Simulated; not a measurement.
Kinetic energies: the exact non-interacting value of the Kohn-Sham orbitals and orbital-free approximations, as 100 (|E| - |E exact|)/|E exact|, negative where the magnitude is too small. Species: Cs [Xe] 6s1; Rb+ [Kr]; N3+ [He] 2s2; Pd [Kr] 4d10. Calculated with a radial shooting solver on a logarithmic mesh with Libxc functionals: non-relativistic Kohn-Sham, LDA (Slater exchange, Perdew-Wang correlation), spin-polarised, spherical densities, point nucleus. Every spin shell is full or empty, so the densities are truly spherical. Functionals are evaluated on that one density, not self-consistently.

| functional | Cs | Rb+ | N3+ | Pd |
|---|---|---|---|---|
| exact (hartree) | 7546.74 | 2933.79 | 50.5257 | 4932.23 |
| Thomas-Fermi | -5.17 | -5.82 | -10.62 | -5.43 |
| von Weizsacker | -59.76 | -54.13 | -10.19 | -57.34 |
| TF + vW/5 | +2.88 | +3.36 | +7.34 | +3.10 |
| LC94 | +0.04 | +0.04 | -0.61 | +0.06 |
| revAPBEK | +0.25 | +0.32 | +0.20 | +0.31 |
| Perdew 92 | -0.69 | -0.71 | -0.62 | -0.68 |
| Thakkar | -0.63 | -0.49 | -0.41 | -0.55 |
| Pearson | -0.92 | -1.05 | -4.73 | -0.95 |
| LKT | +18.44 | +21.51 | +51.00 | +19.77 |

Cost: 4 timed runs behind this took 0.15 to 0.63 s of wall time each, on one thread (processor not recorded).
